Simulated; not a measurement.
**A geometry optimisation of CMgO2 with B3LYP-D3(BJ)/def2-SVP**

The starting geometry of this gas-phase singlet was optimised with GFN2-xTB.

```xyz
4

C     0.7509   -0.8400   -0.4534
Mg    1.6118   -2.7777   -0.6297
O     0.9988   -0.5054    0.6574
O     0.2658   -0.6423   -1.5183
```

Task: Predict what becomes of its bonds when it is optimised with B3LYP-D3(BJ)/def2-SVP.

Result: It falls apart into CO2 + Mg. Contacts that open: C1–Mg2 (2.13 → 3.63 Å).

The energy falls by 1.08 eV over 12 steps:

| step | E − E(last) (eV) |
| --- | --- |
| 1 | 1.082 |
| 2 | 0.776 |
| 3 | 0.365 |
| 5 | 0.032 |
| 6 | 0.013 |
| 7 | 0.002 |
| 8 | 0.001 |
| 10 | 0.000 |
| 11 | 0.000 |
| 12 | 0.000 |

Final geometry (Å):

```xyz
4

C     0.5395   -0.3640   -0.4102
Mg    2.0087   -3.6729   -0.7132
O     0.9106   -0.2955    0.6902
O     0.1686   -0.4330   -1.5108
```

The end wasn't checked by frequencies. Run with an electronic-structure code, 49 s on 1 thread of AMD EPYC (Zen 3), with other jobs on the host.
